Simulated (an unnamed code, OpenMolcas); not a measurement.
**A ladder of methods for CH6FNSi (SMILES CN[SiH2]F)**

CH6FNSi: 10 atoms, total charge 0, spin state singlet. As SMILES, `CN[SiH2]F`. Geometry: relaxed at PBE0-D4/def2-TZVP. This is one conformer, not always the lowest.

```xyz
10

C    -0.8498    0.8572   -0.7091
N    -0.5092   -0.0784    0.3430
Si    1.0258   -0.7404    0.6109
F     1.4449   -1.9043   -0.4134
H    -1.3105    0.3736   -1.5777
H    -1.5320    1.6303   -0.3442
H     0.0558    1.3606   -1.0553
H    -1.3073   -0.5184    0.7725
H     1.0285   -1.3562    1.9568
H     2.0367    0.3247    0.4196
```

Each level gives the vertical ionisation energy (to the doublet cation) (eV). The values are calculated.

```tsv
level	kind	program	value (eV)	less CCSD(T)/cc-pVDZ
BLYP/cc-pVDZ	GGA	unnamed code	9.19	-0.23
revPBE/cc-pVDZ	GGA	unnamed code	9.28	-0.14
r2SCAN/cc-pVDZ	meta-GGA	unnamed code	9.37	-0.05
PBE0/cc-pVDZ	global hybrid	OpenMolcas	9.47	+0.05
CAM-B3LYP/cc-pVDZ	range-separated hybrid	unnamed code	9.55	+0.13
wB97M-V/cc-pVDZ	range-separated hybrid	unnamed code	9.59	+0.17
CCSD(T)/cc-pVDZ	coupled cluster or CI	unnamed code	9.42	0.00
CCSD/cc-pVDZ	coupled cluster or CI	unnamed code	9.40	-0.02
```

CCSD(T)/cc-pVDZ is the highest level here, not the true value. The values span 9.19 to 9.59 eV.

Wall times with 10 atoms in the input: unnamed code (14 runs), 7.2 s to 2.4 min each. They ran on one thread of various AMD EPYC, Arm Neoverse and Intel Xeon processors. The times give a sense of scale. The hosts were shared with other jobs. The unnamed code was a development build.
